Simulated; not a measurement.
Species: Pa4+. Configuration: [Hg] 5f1 6p5.75 6d0.25 (fractional occupations, a model configuration). Calculated with a radial shooting solver on a logarithmic mesh with Libxc functionals: Dirac Kohn-Sham, exchange-only PBE, spin-unpolarised, spherical densities, finite nucleus; open shells are shared between the two j in proportion to 2j + 1; Fermi nuclear charge, rms radius 5.6995 fm.

Unscreened Slater integrals over Kohn-Sham orbitals (eV). Large and small components are both included. Empty in this configuration: 7s1/2.

| integral | value |
|---|---|
| F0(6d5/2,6d5/2) | 9.9596 |
| F2(6d5/2,6d5/2) | 5.4302 |
| F4(6d5/2,6d5/2) | 3.6912 |
| F0(6d5/2,6d3/2) | 10.102 |
| F2(6d5/2,6d3/2) | 5.4993 |
| G2(6d5/2,6d3/2) | 5.4888 |
| G4(6d5/2,6d3/2) | 3.7306 |
| F0(6d5/2,5f7/2) | 11.835 |
| F2(6d5/2,5f7/2) | 4.4924 |
| F4(6d5/2,5f7/2) | 2.5371 |
| G1(6d5/2,5f7/2) | 2.7620 |
| G3(6d5/2,5f7/2) | 2.1230 |
| G5(6d5/2,5f7/2) | 1.6179 |
| F0(6d5/2,5f5/2) | 11.878 |
| F2(6d5/2,5f5/2) | 4.4324 |
| F4(6d5/2,5f5/2) | 2.4822 |
| G1(6d5/2,5f5/2) | 2.6247 |
| G3(6d5/2,5f5/2) | 2.0400 |
| G5(6d5/2,5f5/2) | 1.5602 |
| F0(6d5/2,7s1/2) | 8.5527 |
| G2(6d5/2,7s1/2) | 3.0046 |
| F0(6d3/2,6d3/2) | 10.254 |
| F2(6d3/2,6d3/2) | 5.5845 |
| F0(6d3/2,5f7/2) | 12.121 |
| F2(6d3/2,5f7/2) | 4.7220 |
| G3(6d3/2,5f7/2) | 2.3215 |
| G5(6d3/2,5f7/2) | 1.7590 |
| F0(6d3/2,5f5/2) | 12.167 |
| F2(6d3/2,5f5/2) | 4.6624 |
| G1(6d3/2,5f5/2) | 2.9302 |
| G3(6d3/2,5f5/2) | 2.2351 |
| F0(6d3/2,7s1/2) | 8.6264 |
| G2(6d3/2,7s1/2) | 2.8113 |
| F0(5f7/2,5f7/2) | 17.562 |
| F2(5f7/2,5f7/2) | 8.7763 |
| F4(5f7/2,5f7/2) | 5.7136 |
| F6(5f7/2,5f7/2) | 4.1842 |
| F0(5f7/2,5f5/2) | 17.730 |
| F2(5f7/2,5f5/2) | 8.8598 |
| F4(5f7/2,5f5/2) | 5.7687 |
| G2(5f7/2,5f5/2) | 8.8515 |
| G4(5f7/2,5f5/2) | 5.7643 |
| G6(5f7/2,5f5/2) | 4.2220 |
| F0(5f7/2,7s1/2) | 9.5627 |
| G3(5f7/2,7s1/2) | 0.82365 |
| F0(5f5/2,5f5/2) | 17.904 |
| F2(5f5/2,5f5/2) | 8.9502 |
| F4(5f5/2,5f5/2) | 5.8296 |
| F0(5f5/2,7s1/2) | 9.5876 |
| G3(5f5/2,7s1/2) | 0.79577 |
| F0(7s1/2,7s1/2) | 7.7804 |

The run behind this took 0.23 s on one thread (processor not recorded).
